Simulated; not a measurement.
All-electron atom: Be+ in [He] 2s1.

Method: scalar-relativistic Kohn-Sham, LDA (Slater exchange, Perdew-Wang correlation), spin-polarised, spherical densities, finite nucleus; open shells are filled with parallel spins first; Fermi nuclear charge, rms radius 2.519 fm; computed with a radial shooting solver on a logarithmic mesh with Libxc functionals.

Energy parts (hartree):
| part | energy |
|---|---|
| total | -14.11746 |
| kinetic | 14.01072 |
| electron-nucleus | -31.59616 |
| Hartree | 5.78396 |
| exchange-correlation | -2.31598 |

Orbitals (lengths in bohr, moments of r in powers of bohr; r(90%) holds 90 % of the orbital's charge):
| orbital | occ. | eigenvalue (hartree) | r(90%) | <1/r> | <r> | <r^4> |
|---|---|---|---|---|---|---|
| 1s up | 1 | -4.28044 | 0.765 | 3.634 | 0.4240 | 0.1624 |
| 1s down | 1 | -4.26218 | 0.763 | 3.635 | 0.4233 | 0.1594 |
| 2s up | 1 | -0.52557 | 3.50 | 0.6296 | 2.265 | 62.93 |
| 2s down | 0 | -0.43906 | 3.73 | 0.6042 | 2.375 | 81.31 |
| 2p up | 0 | -0.38289 | 3.78 | 0.5482 | 2.332 | 84.89 |
| 2p down | 0 | -0.30433 | 4.18 | 0.5206 | 2.520 | 127.4 |
| 3s up | 0 | -0.13456 | 9.06 | 0.2335 | 6.133 | 2864 |
| 3s down | 0 | -0.12158 | 9.77 | 0.2173 | 6.614 | 3868 |
| 3d up | 0 | -0.08819 | 9.53 | 0.1991 | 6.066 | 3462 |

The highest occupied level is 2s up at -14.301 eV. The electron density at the nucleus is 34.79 e/bohr^3 (large components only).

Timing: the calculation behind this took 0.11 s on one thread (processor not recorded).
